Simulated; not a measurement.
Consider the redistribution: `[Cl][AlH][GeH3]` + `[CH3][AlH][S]C` → `[CH3][AlH][S][GeH3]` + `[CH3][AlH][Cl]`.

Computed with an electronic-structure code on PBE0-D4/def2-TZVP structures; ΔE is electronic, products minus reactants. CCSD(T)/CBS is the MP2 limit (def2-TZVPP, def2-QZVPP) plus CCSD(T) − MP2 in def2-TZVPP, frozen cores. DFT in def2-TZVPP. B3LYP here is the variant with VWN-RPA as its local correlation; programs differ in this. HSE06 is defined as in plane-wave codes. For Ge outer-core shells are correlated without core-valence functions, which leaves a few kJ/mol of doubt a bond. Scalar relativity is left out up to krypton. One conformer a species, not always the lowest.

```csv
level,ΔE (kcal/mol),difference from CCSD(T)/CBS
PBE-D4,-18.8,2.5
revPBE-D4,-18.8,2.5
BLYP-D4,-19.8,1.5
r2SCAN-D4,-21.4,-0.1
B97M-V,-22.9,-1.6
PBE0-D4,-20.1,1.2
B3LYP-D4,-20.7,0.6
r2SCANh-D4,-21.6,-0.3
r2SCAN0-D4,-21.9,-0.6
HSE06-D4,-20.1,1.2
BHLYP-D4,-22.2,-0.9
CAM-B3LYP-D4,-21.2,0.1
ωB97X-V,-21.2,0.1
ωB97M-V,-22.2,-0.9
PBE-QIDH,-21.9,-0.6
PBE,-18.3,3.0
revPBE,-18.2,3.1
BLYP,-18.8,2.5
PBE0,-19.7,1.6
r2SCAN0,-21.7,-0.4
HSE06,-19.7,1.6
BHLYP,-21.3,0.0
CAM-B3LYP,-20.7,0.6
LC-ωPBE,-21.1,0.2
RPA@PBE/def2-TZVPP,-20.5,0.8
HF/def2-SVP,-23.3,-2.0
MP2/def2-SVP,-23.3,-2.0
CCSD/def2-SVP,-21.2,0.1
CCSD(T)/def2-SVP,-20.9,0.4
HF/def2-TZVPP,-22.5,-1.2
MP2/def2-TZVPP,-23.9,-2.6
SCS-MP2/def2-TZVPP,-22.9,-1.6
CCSD/def2-TZVPP,-21.6,-0.3
CCSD(T)/def2-TZVPP,-21.6,-0.3
HF/def2-QZVPP,-22.5,-1.2
MP2/def2-QZVPP,-23.7,-2.4
SCS-MP2/def2-QZVPP,-22.8,-1.5
HF/CBS(def2),-22.5,-1.2
MP2/CBS(def2),-23.5,-2.2
CCSD/CBS(def2),-21.3,0.0
CCSD(T)/CBS,-21.3,0
```

Largest T1 diagnostic among the species: 0.011.

From PBE to PBE0 (25 % exact exchange), in def2-TZVPP and without D4, ΔE moves by −1.3 kcal/mol. The D4 term adds −0.9 kcal/mol with B3LYP and −0.5 kcal/mol with PBE0; it sums over pairs of atoms, weighted by their polarisabilities, and B3LYP, whose exchange is more repulsive, gets the larger term.

CCSD(T)/CBS has its own doubt, a few kJ/mol and more with outer-core shells, so smaller differences from it don't rank the levels.

Wall-clock times of runs on species here (7 to 11 atoms): BLYP-D4/def2-TZVPP single point (4 runs), 1.1 to 2.4 s each on 2 to 4 threads; HSE06-D4/def2-TZVPP single point (2 runs), 2.2 to 3.5 s each on 2 threads; LC-wPBE/def2-TZVPP single point, 3.5 s on 4 threads; B3LYP-D4/def2-TZVPP single point (4 runs), 2.9 to 7 s each on 2 to 4 threads; wB97M-V/def2-TZVPP single point (4 runs), 6.5 to 14 s each on 2 to 4 threads; CCSD(T)/def2-TZVPP single point (4 runs), 16 s to 3 min each on 2 to 4 threads. The processor was Arm Neoverse V2 (where recorded). Some hosts were shared with other jobs. The program was a development build.
